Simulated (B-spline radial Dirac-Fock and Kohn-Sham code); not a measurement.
# Energy-loss ionisation edge N7 (4f7/2) of Ac

System: neutral actinium in the configuration [Rn] 6d1 7s2. The computed values come from a radial B-spline solver: the first Born approximation with generalised oscillator strengths from a Dirac-Hartree-Slater potential (longitudinal and transverse terms; continuum final states only, so no white lines or fine structure). The edge is taken at 319.0 eV (tabulated value).

Input of the calculation (task.json; shells as n, l, electrons):

```json
{"items": [{
  "Z": 89,
  "q": 0,
  "cfg": [[1, 0, 2], [2, 0, 2], [2, 1, 6], [3, 0, 2], [3, 1, 6], [3, 2, 10], [4, 0, 2], [4, 1, 6], [4, 2, 10], [4, 3, 14], [5, 0, 2], [5, 1, 6], [5, 2, 10], [6, 0, 2], [6, 1, 6], [6, 2, 1], [7, 0, 2]],
  "A": 227,
  "rrms": 5.6697,
  "do": "eels",
  "beams": [[60, 5], [60, 20], [80, 5], [80, 10], [100, 10], [100, 20], [120, 50], [120, 100], [200, 5], [200, 10], [200, 20], [200, 50], [300, 10], [300, 20]],
  "edges": {"N7": 319.0}
}]}
```

Run with: `python xray2_run.py task.json out`

Generalised oscillator strength df/dE of the whole subshell in 10⁻³ per eV, against momentum transfer:

```
q (1/a₀)  1 eV above  6 eV above  100 eV above  150 eV above
  0.0400        1.02       0.982          16.4          21.7
  0.0527        1.02       0.983          16.4          21.7
  0.0695        1.02       0.984          16.4          21.7
  0.0916        1.02       0.986          16.4          21.7
   0.121        1.02       0.990          16.4          21.6
   0.159        1.02       0.996          16.3          21.6
   0.210        1.03        1.01          16.3          21.6
   0.277        1.03        1.03          16.3          21.5
   0.365        1.05        1.06          16.2          21.4
   0.481        1.07        1.11          16.0          21.2
   0.634        1.11        1.21          15.7          20.9
   0.836        1.16        1.36          15.2          20.4
    1.10        1.25        1.60          14.4          19.5
    1.45        1.36        1.93          13.2          18.1
    1.91        1.48        2.32          11.4          15.8
    2.52        1.50        2.62          9.03          12.7
    3.33        1.33        2.54          6.39          8.91
    4.39       0.958        1.92          3.94          5.25
    5.78       0.587        1.07          2.01          2.54
    7.62       0.341       0.493         0.853          1.05
    10.0       0.151       0.196         0.339         0.419
    13.2      0.0463      0.0637         0.111         0.140
    17.5      0.0212      0.0276        0.0413        0.0487
    23.0     0.00595     0.00840        0.0127        0.0144
    30.3    0.000728     0.00127       0.00207       0.00235
    40.0    9.33e-05    0.000148      0.000237      0.000267
```

As q goes to zero the values tend to the optical oscillator strength. At 150 eV above the edge the largest value on this grid is at q = 0.0400 per a₀; a free electron at rest would take up the loss of 469 eV at q = 5.87 per a₀, where the Bethe ridge forms once the loss is well above the edge energy.
